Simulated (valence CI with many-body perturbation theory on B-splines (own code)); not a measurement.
# Mc110+: electric-dipole lines

Computed by valence CI with perturbative core correlation (CI+MBPT): three valence electrons over a frozen Dirac-Fock core [He], a basis of 11 s, 11 p, 9 d, 7 f, 5 g, 2 h, 1 i functions for each j, with the one-electron correlation potential Σ1 (screened to all orders), the two-electron term Σ2, the three-electron term Σ3, Breit, model QED; selected single and double excitations, second order for the rest (own B-spline code, finite nucleus).

The last digits are not significant, and no measured levels were compared; by estimate large intervals hold to a few tenths of a per cent, small ones and those within an open d or f shell to about a per cent. The start configuration was taken from a lighter ion of the sequence.

Lines 151 to 200 of 296 in falling wavelength, among levels below 48699 eV, chosen from the strongest by gf and those to the six lowest levels. Wavelengths and rates use the calculated energies. Electric multipoles are in the length gauge, E1 and E2 with the static RPA response of the core. Weak lines are less certain than strong ones. Lines between different terms over intervals too small for the method are left out, as are lines whose strength nearly cancels. The highest levels of a list are the least certain.

Levels are named by their leading jj configuration (3d3/2^4 stands for four electrons in 3d with j = 3/2), which in mixed levels can hold well under half, so a name can repeat and another be missing. Letters in brackets count levels of one name in rising energy.

| λ vac (nm) | Upper | Lower | A (s⁻¹) | S (a.u.) with core polarisation | S without |
| --- | --- | --- | --- | --- | --- |
| 0.08948 | (2s 2p3/2^2) J=1/2 | (2s^2 2p3/2) J=3/2 | 1.35e+15 | 9.51e-04 | 9.52e-04 |
| 0.08946 | (2s 2p3/2 3s) J=3/2 [b] | (2s^2 3s) J=1/2 | 1.62e+15 | 2.30e-03 | 2.30e-03 |
| 0.08945 | (2s 2p3/2^2) J=3/2 | (2s^2 2p3/2) J=3/2 | 2.63e+15 | 3.72e-03 | 3.72e-03 |
| 0.08945 | (2p1/2 2p3/2^2) J=5/2 | (2s 2p1/2 2p3/2) J=5/2 | 1.25e+15 | 2.64e-03 | 2.64e-03 |
| 0.08930 | (2p1/2 2p3/2^2) J=3/2 | (2s 2p1/2 2p3/2) J=3/2 [a] | 1.29e+15 | 1.81e-03 | 1.81e-03 |
| 0.08925 | (2p1/2 2p3/2^2) J=5/2 | (2s 2p1/2 2p3/2) J=3/2 [a] | 3.95e+13 | 8.31e-05 | 8.32e-05 |
| 0.08864 | (2p3/2^3) J=3/2 | (2s 2p3/2^2) J=5/2 | 6.93e+14 | 9.53e-04 | 9.54e-04 |
| 0.08845 | (2p1/2 2p3/2^2) J=1/2 | (2s 2p1/2 2p3/2) J=3/2 [a] | 1.29e+13 | 8.83e-06 | 8.84e-06 |
| 0.06187 | (2s^2 3p1/2) J=1/2 | (2s 2p1/2 2p3/2) J=3/2 [b] | 9.67e+13 | 2.26e-05 | 2.26e-05 |
| 0.06152 | (2s 2p1/2 3s) J=1/2 [a] | (2s 2p1/2 2p3/2) J=3/2 [b] | 1.29e+14 | 2.97e-05 | 2.97e-05 |
| 0.06144 | (2s 2p1/2 3s) J=3/2 | (2s 2p1/2 2p3/2) J=3/2 [b] | 4.08e+14 | 1.87e-04 | 1.87e-04 |
| 0.06139 | (2p1/2 2p3/2 3s) J=3/2 [b] | (2p1/2 2p3/2^2) J=1/2 | 8.58e+14 | 3.92e-04 | 3.92e-04 |
| 0.06135 | (2s 2p3/2 3s) J=3/2 [a] | (2s 2p3/2^2) J=1/2 | 8.78e+14 | 4.00e-04 | 4.00e-04 |
| 0.06128 | (2s^2 3p1/2) J=1/2 | (2s 2p1/2 2p3/2) J=3/2 [a] | 3.99e+13 | 9.07e-06 | 9.06e-06 |
| 0.06125 | (2p1/2^2 3s) J=1/2 | (2p1/2^2 2p3/2) J=3/2 | 2.60e+15 | 5.90e-04 | 5.90e-04 |
| 0.06116 | (2s 2p1/2 3s) J=1/2 [b] | (2s 2p1/2 2p3/2) J=3/2 [b] | 1.54e+15 | 3.48e-04 | 3.48e-04 |
| 0.06108 | (2p1/2 2p3/2 3s) J=5/2 | (2p1/2 2p3/2^2) J=5/2 | 1.23e+15 | 8.28e-04 | 8.27e-04 |
| 0.06107 | (2p1/2 2p3/2 3s) J=3/2 [a] | (2p1/2 2p3/2^2) J=3/2 | 1.21e+15 | 5.45e-04 | 5.45e-04 |
| 0.06101 | (2p1/2 2p3/2 3s) J=3/2 [b] | (2p1/2 2p3/2^2) J=5/2 | 1.93e+15 | 8.64e-04 | 8.64e-04 |
| 0.06100 | (2p1/2 2p3/2 3s) J=1/2 | (2p1/2 2p3/2^2) J=3/2 | 2.09e+15 | 4.67e-04 | 4.67e-04 |
| 0.06096 | (2s 2p3/2 3s) J=1/2 | (2s 2p3/2^2) J=3/2 | 2.22e+15 | 4.96e-04 | 4.96e-04 |
| 0.06095 | (2s 2p1/2 3s) J=3/2 | (2s 2p1/2 2p3/2) J=5/2 | 2.01e+15 | 8.97e-04 | 8.97e-04 |
| 0.06094 | (2s 2p1/2 3s) J=1/2 [a] | (2s 2p1/2 2p3/2) J=3/2 [a] | 2.28e+15 | 5.10e-04 | 5.10e-04 |
| 0.06089 | (2s 2p3/2 3s) J=5/2 | (2s 2p3/2^2) J=5/2 | 1.25e+15 | 8.38e-04 | 8.38e-04 |
| 0.06088 | (2s 2p3/2 3s) J=3/2 [b] | (2s 2p3/2^2) J=3/2 | 1.17e+15 | 5.23e-04 | 5.23e-04 |
| 0.06088 | (2s^2 3s) J=1/2 | (2s^2 2p3/2) J=3/2 | 2.63e+15 | 5.86e-04 | 5.85e-04 |
| 0.06086 | (2s 2p1/2 3s) J=3/2 | (2s 2p1/2 2p3/2) J=3/2 [a] | 1.76e+14 | 7.85e-05 | 7.84e-05 |
| 0.06070 | (2s 2p3/2 3s) J=3/2 [a] | (2s 2p3/2^2) J=5/2 | 2.01e+15 | 8.85e-04 | 8.85e-04 |
| 0.05940 | (2s 2p1/2 3p1/2) J=1/2 [b] | (2s^2 2p3/2) J=3/2 | 2.09e+13 | 4.33e-06 | 4.33e-06 |
| 0.05102 | (2s 2p1/2 3d3/2) J=3/2 [a] | (2s 2p1/2 2p3/2) J=3/2 [b] | 7.17e+14 | 1.88e-04 | 1.88e-04 |
| 0.05096 | (2s 2p1/2 3d3/2) J=5/2 | (2s 2p1/2 2p3/2) J=3/2 [b] | 1.52e+14 | 5.94e-05 | 5.94e-05 |
| 0.05091 | (2s 2p1/2 3d3/2) J=3/2 [b] | (2s 2p1/2 2p3/2) J=3/2 [b] | 3.40e+14 | 8.85e-05 | 8.85e-05 |
| 0.05091 | (2p1/2^2 3d3/2) J=3/2 | (2p1/2^2 2p3/2) J=3/2 | 1.60e+15 | 4.16e-04 | 4.16e-04 |
| 0.05090 | (2s 2p1/2 3d3/2) J=1/2 | (2s 2p1/2 2p3/2) J=3/2 [b] | 4.84e+14 | 6.30e-05 | 6.31e-05 |
| 0.05068 | (2s 2p1/2 3d3/2) J=3/2 [a] | (2s 2p1/2 2p3/2) J=5/2 | 2.56e+13 | 6.57e-06 | 6.58e-06 |
| 0.05062 | (2s 2p1/2 3d3/2) J=5/2 | (2s 2p1/2 2p3/2) J=5/2 | 1.41e+15 | 5.42e-04 | 5.42e-04 |
| 0.05061 | (2s 2p1/2 3d3/2) J=3/2 [a] | (2s 2p1/2 2p3/2) J=3/2 [a] | 8.30e+14 | 2.13e-04 | 2.13e-04 |
| 0.05058 | (2s 2p1/2 3d3/2) J=3/2 [b] | (2s 2p1/2 2p3/2) J=5/2 | 3.65e+14 | 9.33e-05 | 9.33e-05 |
| 0.05055 | (2s 2p1/2 3d3/2) J=5/2 | (2s 2p1/2 2p3/2) J=3/2 [a] | 8.45e+13 | 3.23e-05 | 3.23e-05 |
| 0.05054 | (2s^2 3d3/2) J=3/2 | (2s^2 2p3/2) J=3/2 | 1.62e+15 | 4.14e-04 | 4.14e-04 |
| 0.05051 | (2s 2p1/2 3d3/2) J=3/2 [b] | (2s 2p1/2 2p3/2) J=3/2 [a] | 6.17e+14 | 1.57e-04 | 1.57e-04 |
| 0.05050 | (2s 2p1/2 3d3/2) J=1/2 | (2s 2p1/2 2p3/2) J=3/2 [a] | 2.18e+14 | 2.78e-05 | 2.78e-05 |
| 0.04943 | (2s 2p1/2 3d5/2) J=5/2 [a] | (2s 2p1/2 2p3/2) J=3/2 [b] | 9.35e+14 | 3.34e-04 | 3.34e-04 |
| 0.04933 | (2s 2p1/2 3d5/2) J=5/2 [b] | (2s 2p1/2 2p3/2) J=3/2 [b] | 7.63e+15 | 2.71e-03 | 2.71e-03 |
| 0.04933 | (2s 2p1/2 3d5/2) J=3/2 | (2s 2p1/2 2p3/2) J=1/2 | 7.26e+15 | 1.72e-03 | 1.72e-03 |
| 0.04932 | (2p1/2^2 3d5/2) J=5/2 | (2p1/2^2 2p3/2) J=3/2 | 9.58e+15 | 3.41e-03 | 3.41e-03 |
| 0.04932 | (2s 2p1/2 3d5/2) J=3/2 | (2s 2p1/2 2p3/2) J=3/2 [b] | 1.64e+15 | 3.88e-04 | 3.88e-04 |
| 0.04911 | (2s 2p1/2 3d5/2) J=5/2 [a] | (2s 2p1/2 2p3/2) J=5/2 | 1.32e+14 | 4.63e-05 | 4.63e-05 |
| 0.04905 | (2s 2p1/2 3d5/2) J=7/2 | (2s 2p1/2 2p3/2) J=5/2 | 9.69e+15 | 4.51e-03 | 4.52e-03 |
| 0.04905 | (2s 2p1/2 3d5/2) J=5/2 [a] | (2s 2p1/2 2p3/2) J=3/2 [a] | 8.66e+15 | 3.03e-03 | 3.03e-03 |

Run time: the run behind this took 1.9 min of wall time on one thread of Arm Neoverse V1. The host was shared with other jobs, which can slow a run.
